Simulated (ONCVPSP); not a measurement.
**Pseudopotential generation for In (Z = 49): ONCV, Wu-Cohen, scalar-relativistic.**

The input file (ONCVPSP 4.0.1):

```
# ATOM AND REFERENCE CONFIGURATION
# atsym  z   nc   nv     iexc    psfile
  In 49.00    8    3  -118130      upf
#
#   n    l    f
    1    0    2.00
    2    0    2.00
    2    1    6.00
    3    0    2.00
    3    1    6.00
    3    2   10.00
    4    0    2.00
    4    1    6.00
    4    2   10.00
    5    0    1.75
    5    1    1.25
#
# PSEUDOPOTENTIAL AND OPTIMIZATION
# lmax
    2
#
#   l,   rc,      ep,       ncon, nbas, qcut
    0    2.05    0.00    4    9    3.70
    1    3.15    0.00    3    6    3.20
    2    1.05    0.00    4    9    9.00
#
# LOCAL POTENTIAL
# lloc, lpopt,  rc(5),   dvloc0
    4    5    0.75    1.00
#
# VANDERBILT-KLEINMAN-BYLANDER PROJECTORs
# l, nproj, debl
    0    2    2.20
    1    2    3.80
    2    2    3.80
#
# MODEL CORE CHARGE
# icmod, fcfact, rcfact
    3    5.75    1.60
#
# LOG DERIVATIVE ANALYSIS
# epsh1, epsh2, depsh
   -2.00    5.00    0.02
#
# OUTPUT GRID
# rlmax, drl
    6.00    0.01
#
# TEST CONFIGURATIONS
# ncnf
    4
# nvcnf
#   n    l    f
    3
    4    2   10.00
    5    0    2.00
    5    1    1.00
#
    3
    4    2   10.00
    5    0    2.00
    5    1    0.00
#
    3
    4    2   10.00
    5    0    1.00
    5    1    0.00
#
    3
    4    2    9.00
    5    0    2.00
    5    1    1.00
#
```

Command:

```bash
oncvpsp.x < In.dat > In.out
```

Output (shortened: citation, most of the input echo, consistency checks and plot data are left out):

```
ONCVPSP  (Optimized Norm-Conservinng Vanderbilt PSeudopotential)
scalar-relativistic version 4.0.1

#   n    l    f        energy (Ha)
    1    0    2.00    -1.0198302E+03
    2    0    2.00    -1.5270919E+02
    2    1    6.00    -1.3709427E+02
    3    0    2.00    -2.8982942E+01
    3    1    6.00    -2.3868673E+01
    3    2   10.00    -1.5918852E+01
    4    0    2.00    -4.4092321E+00
    4    1    6.00    -2.8838902E+00
    4    2   10.00    -6.9790025E-01
    5    0    1.75    -3.1361109E-01
    5    1    1.25    -9.9035677E-02

Reference configufation results
  iterations    24
  all-electron total energy (Ha)   -5.88084896D+03

Begin loop to  construct optimized pseudo wave functions
and semi-local pseudopoentials for all angular momenta

   Wellstate for l =  0  n =  7
     eigenvalue =   1.8864
     asymptotic potential =   2.3864
     half-point radius =  4.2704

Calculating optimized projector #   1

 for l=   0

    Fraction of norm inside rc  0.312579
    Optimizing pswf for qcut=   3.70 a_B^-1,  ecut=   6.85 Ha
    Residual kinetic energy error=  1.40D-04 Ha
 ERROR pspot:  first pseudo wave function has node,          program will stop
 ERROR pspot: try changing psp parameters for this l
```

The run stopped because the optimised pseudo-wave of the first projector has a node, so the radial equation cannot be inverted for a potential.

The run took about 0.24 s on one core of a shared server CPU.
